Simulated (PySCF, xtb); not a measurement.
C4H2ClF3, SMILES FC(F)(F)C=C=CCl.

GFN2-xTB in xtb at its own geometry gives an orbital gap of 4.05 eV and a dipole moment of 3.06 D.

The structure is a stationary point at PBE0-D3(BJ)/def2-SVP.

Question: What does ωB97X/def2-TZVP in PySCF give? (An estimate is asked for; the answer gives what the named calculation found.)

Answer: gap 11.06 eV (levels -10.28 and 0.78 eV), dipole 2.01 D.
